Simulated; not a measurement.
Computed with an electronic-structure code on PBE0-D4/def2-TZVP structures; ΔE is electronic, products minus reactants. CCSD(T)/CBS adds triple-zeta CCSD(T) − MP2 to the extrapolated MP2 energy (def2 sets, frozen cores). Each species was taken in one conformer, which may not be the lowest.

`C=C[CH2][Al]([F])[Cl]` + `C[Si](C)(C)[Al]([F])[F]` → `C[Si](C)(C)[Al]([F])[Cl]` + `C=C[CH2][Al]([F])[F]`  (redistribution)

`C=C[CH2][Al]([F])[Cl]`:

Cartesian coordinates in Å:
```
C -0.367 0.169 -1.441
C -0.098 0.880 -0.332
C -0.533 0.511 1.043
Al 0.615 -1.026 0.737
F -0.072 -2.479 0.373
Cl 2.691 -0.960 0.963
H 0.083 0.426 -2.391
H -1.077 -0.654 -1.437
H 0.627 1.688 -0.413
H -1.575 0.194 1.100
H -0.294 1.252 1.797
```

`C[Si](C)(C)[Al]([F])[F]`:

Cartesian coordinates in Å:
```
C 0.475 1.817 0.143
Si -0.011 0.009 -0.027
C -1.662 -0.130 -0.909
C 1.315 -0.896 -1.006
Al -0.172 -0.989 2.207
F 1.116 -1.006 3.240
F -1.549 -1.688 2.790
H -0.282 2.391 0.682
H 1.424 1.928 0.673
H 0.590 2.265 -0.849
H -1.970 -1.172 -1.021
H -1.593 0.311 -1.908
H -2.452 0.393 -0.364
H 1.062 -1.949 -1.153
H 1.425 -0.438 -1.994
H 2.284 -0.848 -0.505
```

`C[Si](C)(C)[Al]([F])[Cl]`:

Z-matrix (Å, degrees):
```
C
Si 1 1.877
H 1 1.094 2 110.2
H 1 1.092 2 111.4 3 119.9
H 1 1.092 2 111.4 3 -119.9
C 2 1.880 1 110.0 3 60.2
C 2 1.880 1 110.0 3 -60.1
Al 2 2.452 1 109.0 3 -180.0
H 6 1.093 2 111.7 1 57.9
H 6 1.092 2 111.5 1 178.9
H 6 1.095 2 109.8 1 -61.6
H 7 1.093 2 111.7 1 -57.9
H 7 1.092 2 111.5 1 -178.9
H 7 1.095 2 109.8 1 61.6
F 8 1.651 2 121.8 1 -179.8
Cl 8 2.102 2 123.2 1 0.2
```

`C=C[CH2][Al]([F])[F]`:

Cartesian coordinates in Å:
```
C 0.561 -1.389 -0.073
C 0.525 -0.303 0.717
C -0.658 0.588 0.892
Al -0.372 1.000 -0.979
F 0.773 2.072 -1.473
F -1.325 0.314 -2.133
H 1.485 -1.927 -0.242
H -0.338 -1.794 -0.533
H 1.465 0.047 1.140
H -0.524 1.349 1.654
H -1.592 0.043 1.030
```

```json
{"species": "`C=C[CH2][Al]([F])[Cl]`", "MP2/def2-TZVPP energy (Eh)": "-918.62946"}
{"species": "`C[Si](C)(C)[Al]([F])[F]`", "MP2/def2-TZVPP energy (Eh)": "-850.15703"}
{"species": "`C[Si](C)(C)[Al]([F])[Cl]`", "MP2/def2-TZVPP energy (Eh)": "-1210.11655"}
{"species": "`C=C[CH2][Al]([F])[F]`", "MP2/def2-TZVPP energy (Eh)": "-558.66931"}
```

(1) Work out ΔE.

Largest T1 diagnostic among the species: 0.012.

Results:

(1) ΔE = (-1210.11655) + (-558.66931) − (-918.62946) − (-850.15703) = 0.00063 Eh = +1.7 kJ/mol. CCSD(T)/CBS gives +0.7 kJ/mol.

Leaving LDA and LC-ωPBE aside and taking each functional with its dispersion term where it has one, the values, not all of them listed here, spread over 1.4 kJ/mol, from B2PLYP to revPBE-D4.

Wall-clock times of runs on species here (11 to 16 atoms): revPBE-D4/def2-TZVPP single point (4 runs), 1.9 to 2.8 s each on 2 to 4 threads, plus one NVIDIA H100 GPU for 2 of the runs; PBE0-D4/def2-TZVPP single point (4 runs), 2.2 to 4.5 s each on 2 to 4 threads, plus one NVIDIA H100 GPU for 2 of the runs; PBE0-D4/def2-TZVP relaxation (4 runs), 16 to 45 s each on 2 to 4 threads, plus one NVIDIA H100 GPU for 2 of the runs; PBE0-D4/def2-TZVP vibrational analysis (4 runs), 1.8 to 3.7 min each on 2 to 4 threads, plus one NVIDIA H100 GPU for 2 of the runs. They ran on AMD EPYC 7R13 or Arm Neoverse V2 (where recorded). Some hosts and some GPUs were shared, so the times are rough. The program was a development build.
